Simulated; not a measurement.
PBE against PBE0 for TaF4, multiplicity 2. Each level is taken at its own relaxed geometries (where no basis is named, def2-TZVP with def2 ECPs; DFT functionals carry a dispersion term only where D3 is named).

The structure compared is the lowest at PBE0 among those that both levels reach and that pass the checks made (modes over 15 cm⁻¹, clear bonding, no singlet with degenerate open orbitals and, where defined, T1 under 0.022 for singlets or 0.03 for open shells and <S²> within 0.1 of the pure value). Its geometry at PBE0:

```xyz
5

Ta     0.0000     0.0000     0.0000
F      0.8237     1.1028    -1.2566
F      0.4304    -1.2633     1.3009
F     -0.7479    -1.1942    -1.2198
F     -0.5062     1.3548     1.1755
```
Charge 0, spin multiplicity 2.

```
quantity                                 PBE   PBE0  PBE − PBE0
-------------------------------------  -----  -----  ----------
mean F–Ta bond (Å)                     1.879  1.864      +0.015
highest mode (cm⁻¹)                      679    708         -29
harmonic zero-point energy (kcal/mol)   4.99   5.16       -0.17
```

The ab initio and DFT runs are unrestricted. Only some starts were tried; other isomers or loose complexes may lie lower. Modes are matched by rank, not by symmetry. 

PBE0 is itself an approximate functional, so these are differences between two approximations. Differences are taken before rounding.
Like structures have the same bonds, angles within 12° and torsions within 30°; open shells and d-metal species must also agree within 0.045 Å and 12 % in the top mode, and such a diatomic may not be both longer by over 0.015 Å and stiffer by over 3 % at one level, to screen out the grossest mismatches of electronic state.
Spin–orbit coupling is left out, which matters for heavy atoms. The multiplicity was held at 2; other spin states were not compared, and one may lie lower.
Bonds are judged by distance (1.2 times the sum of covalent radii, 1.32 for bridging hydrogen, 1.5 where pieces are held stiffly; atoms across a flat four-ring of two O, N, S or halogen bridges, and doubly bridged s-block atoms, are not joined).
